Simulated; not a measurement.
`C[O][Zn][Cl]` + HBr → `[Cl][Zn][Br]` + CH₃OH at 600 K and 1 bar (ligand exchange at a Zn–O bond).

Program: an electronic-structure code. Geometries: PBE0-D4/def2-TZVP. ΔE: electronic, gas phase. CCSD(T)/CBS is the MP2 limit (def2-TZVPP, def2-QZVPP) plus CCSD(T) − MP2 in def2-TZVPP, frozen cores. This one scheme is used for every species. For Br outer-core shells are correlated without core-valence functions, which leaves a few kJ/mol of doubt a bond. Scalar relativity is left out up to krypton. One conformer a species, not always the lowest.

```json
{"species": "`C[O][Zn][Cl]`", "CCSD(T)/CBS energy (Eh)": "-2353.24457", "H − E (kJ/mol)": "157.9", "S (J/(mol·K))": "398.6"}
{"species": "HBr", "CCSD(T)/CBS energy (Eh)": "-2573.91920", "H − E (kJ/mol)": "33.5", "S (J/(mol·K))": "219.1"}
{"species": "`[Cl][Zn][Br]`", "CCSD(T)/CBS energy (Eh)": "-4811.59312", "H − E (kJ/mol)": "38.2", "S (J/(mol·K))": "336.0"}
{"species": "CH₃OH", "CCSD(T)/CBS energy (Eh)": "-115.61712", "H − E (kJ/mol)": "163.6", "S (J/(mol·K))": "277.3"}
```

H − E and S are ideal-gas, rigid-rotor, harmonic terms from PBE0-D4/def2-TZVP, for one conformer and one mirror image of each species. 1 Eh = 2625.50 kJ/mol, R = 8.31446 J/(mol·K).

**Question.** By hand: ΔE, ΔH, ΔS and ΔG.

**Answer.** ΔE = (-4811.59312) + (-115.61712) − (-2353.24457) − (-2573.91920) = -0.04647 Eh = -122.0 kJ/mol. Δ(H − E) = 38.2 + 163.6 − 157.9 − 33.5 = 10.4, so ΔH = -111.6 kJ/mol. ΔS = 336.0 + 277.3 − 398.6 − 219.1 = -4.4 J/(mol·K). ΔG = -111.6 − 600 × (-4.4)/1000 = -109.0 kJ/mol.

**Question.** By hand: the equilibrium constant, and the temperature at which ΔG would vanish if ΔH and ΔS stayed fixed.

**Answer.** log₁₀ K = −ΔG/(RT ln 10) = 9.5. ΔG = 0 at ΔH/ΔS = 25364 K, far beyond where these terms or the molecules hold.

The number of gas molecules stays the same, so ΔS is small and ΔH decides. A doubt of 5 kJ/mol in ΔE shifts log₁₀ K by 0.4 here. Other conformers and mirror images would add mixing entropy, several J/(mol·K) or more a flexible species. These are equilibria of isolated gas molecules and say nothing of rates. Largest T1 diagnostic: 0.015 (customary marks: 0.02 for closed shells, 0.045 for open ones).

Wall-clock times of runs on species here (2 to 7 atoms): PBE0-D4/def2-TZVPP single point (4 runs), 0.5 to 3.1 s each on 2 to 4 threads; CCSD(T)/def2-TZVPP single point (2 runs), 0.89 to 6.5 s each on 2 threads; PBE0-D4/def2-TZVP relaxation (4 runs), 2.5 to 25 s each on 2 to 4 threads; PBE0-D4/def2-TZVP vibrational analysis (4 runs), 3.5 to 68 s each on 2 to 4 threads; CCSD(T)/def2-QZVPP single point (2 runs), 6.5 to 87 s each on 2 threads. They ran on various AMD EPYC and Arm Neoverse processors (where recorded). Some hosts were shared with other jobs. The program was a development build.
